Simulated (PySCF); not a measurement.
## Electronic absorption of C2H11PSSi2

C2H11PSSi2.
Cartesian coordinates in Å at the GFN2-xTB level; atoms count from 1:
```xyz
17
C2H11PSSi2 angstrom
C     -2.448   -1.138    0.100
S     -0.975   -1.600   -0.856
Si     0.336    0.070   -0.344
C      1.526    0.192   -1.830
Si     1.439   -0.348    1.692
P     -0.944    1.945   -0.409
H     -2.230   -1.189    1.163
H     -3.227   -1.848   -0.155
H     -2.757   -0.132   -0.179
H      1.980   -0.772   -2.038
H      2.321    0.903   -1.626
H      1.006    0.515   -2.728
H      1.643    0.912    2.417
H      2.750   -0.958    1.471
H      0.673   -1.230    2.577
H      0.146    2.771   -0.205
H     -1.245    1.920    0.943
```

Computed with TDDFT CAM-B3LYP/def2-SVPD, vertical, gas phase, core orbitals frozen in the response in PySCF.

**Question.** Predict the UV-vis stick spectrum at this level.

**Answer.** 

```tsv
state	E (eV)	E (hartree)	f	main configurations (H = HOMO, L = LUMO)
S1	5.06	0.1859	0.019	H→L (84%)
S2	5.62	0.2066	0.020	H→L+1 (81%)
S3	6.13	0.2252	0.023	H-1→L (27%), H→L+2 (25%), H→L+4 (21%)
S4	6.25	0.2298	0.015	H→L+2 (36%), H→L+3 (31%), H→L+4 (10%)
S5	6.30	0.2317	0.054	H→L+4 (29%), H-1→L (25%), H→L+2 (9%)
S6	6.42	0.2361	0.075	H→L+3 (26%), H→L+5 (16%), H→L+4 (10%)
S7	6.74	0.2475	0.190	H→L+6 (25%), H→L+3 (14%), H-1→L (14%)
S8	6.77	0.2487	0.042	H-2→L (50%), H-1→L+1 (17%)
```

Triplets (Tamm–Dancoff): T1 4.71 eV, H→L (83%); T2 5.10 eV, H→L+1 (66%); T3 5.40 eV, H-1→L (29%), H→L+3 (19%), H→L+4 (10%).

The lowest singlet lies at 5.06 eV (245 nm, ultraviolet) and is weak; its leading configuration is HOMO→LUMO (84%). The most intense listed level is S7 at 6.74 eV (184 nm, f = 0.190), 1.68 eV above S1. Löwdin shares by element: HOMO sulfur 57%, silicon 10% or more, carbon 8% or more, phosphorus 8% (atoms not listed hold the other 17%); LUMO silicon 36%, sulfur 20%, phosphorus 14% (atoms not listed hold the other 30%). The listed states span 1.71 eV, and the widest gap between neighbours is 0.56 eV (S1 to S2). Of the 8 states listed, 8 reach f = 0.01 and none stays under 0.0005. The oscillator strengths of these states sum to 0.439; summed over the whole spectrum of an exact calculation they would give the number of electrons, 82 (Thomas–Reiche–Kuhn). The window holds the lowest 8 singlets.

One conformer stands for the species.

Without π bonds the low states are Rydberg-like; a valence basis with one diffuse set may place them up to an eV too high.

Cost: the TDDFT CAM-B3LYP/def2-SVPD run behind this (17 atoms in its input) needed 1.7 min of wall time on one thread of Arm Neoverse N1, with a peak memory of 1.1 GiB. The host was shared, so the time is rough.
